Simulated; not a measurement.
Ionisation of the thorium ion Th3+, [Rn] 5f1, to [Rn] as the strength of local exchange is varied. Calculated with a radial shooting solver on a logarithmic mesh with Libxc functionals: scalar-relativistic Kohn-Sham, Slater X-alpha exchange (alpha = 2/3 is LDA exchange), no correlation, spin-polarised, spherical densities, point nucleus; open shells are filled with parallel spins first (spin-orbit coupling, left out, can overturn this in heavy ions).

alpha,E(Th3+) (hartree),exchange (hartree),IE (eV),-e of the level emptied (eV),<r> of it (bohr)
0.612,-26387.9972,-394.5260,26.844,20.541 (5f),1.627
0.667,-26423.7470,-430.5587,28.064,21.657 (5f),1.591
0.756,-26481.6984,-489.0667,30.098,23.534 (5f),1.539
0.78,-26497.3472,-504.8865,30.659,24.054 (5f),1.526
0.843,-26538.4689,-546.4993,32.156,25.449 (5f),1.494

NIST Atomic Spectra Database: 28.65 eV (measured). The Delta-SCF value meets it near alpha = 0.69. Open shells are spherical and high-spin; term and fine-structure splittings are not resolved. Spin-orbit splitting is averaged out at the scalar-relativistic level.

Run times: 10 timed runs behind this took 0.24 to 0.28 s of wall time each (median 0.27 s), on one thread (processor not recorded).
